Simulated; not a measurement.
Effect of the nuclear size on neutral roentgenium, [Rn] 5f14 6d10 7s1. Calculated with a radial shooting solver on a logarithmic mesh with Libxc functionals: Dirac Kohn-Sham, relativistic LDA (MacDonald-Vosko exchange, VWN5 correlation), spin-unpolarised, spherical densities, finite nucleus; Fermi nuclear charge, rms radius 6.05 fm. The rms radius is varied about that value; shifts are against it.

| rms radius (fm) | total energy shift (eV) | density at nucleus (e/bohr^3) | 1s1/2 shift (meV) | 2s1/2 shift (meV) | 6s1/2 shift (meV) | 6p1/2 shift (meV) | 7s1/2 shift (meV) | 6d5/2 shift (meV) | 7p1/2 (empty) shift (meV) |
|---|---|---|---|---|---|---|---|---|---|
| 5.4288 | -462 | 3.448e+07 | -164000 | -34600 | -172 | -23.8 | -17.9 | 3.30 | -0.614 |
| 5.5136 | -400 | 3.4e+07 | -142000 | -29900 | -149 | -20.6 | -15.5 | 2.85 | -0.531 |
| 6.0522 | 0 | 3.125e+07 | 0.000 | 0.000 | 0.000 | 0.000 | 0.000 | 0.000 | 0.000 |
| 6.379 | 244 | 2.98e+07 | 87000 | 18300 | 90.8 | 12.6 | 9.44 | -1.74 | 0.327 |
| 7.0206 | 728 | 2.732e+07 | 259000 | 54300 | 270 | 37.8 | 28.1 | -5.20 | 0.979 |

Slopes of the eigenvalues against <r^2> in GHz/fm^2, as finite differences over the two radii next to the reference (eigenvalue slopes, not the field-shift constants of lines): 1s1/2 5380000, 2s1/2 1130000, 6s1/2 5630, 6p1/2 781, 7s1/2 585, 6d5/2 -108, 7p1/2 (empty) 20.2.

Cost: 5 timed runs behind this took 0.29 to 0.44 s of wall time each (median 0.33 s), on one thread (processor not recorded).
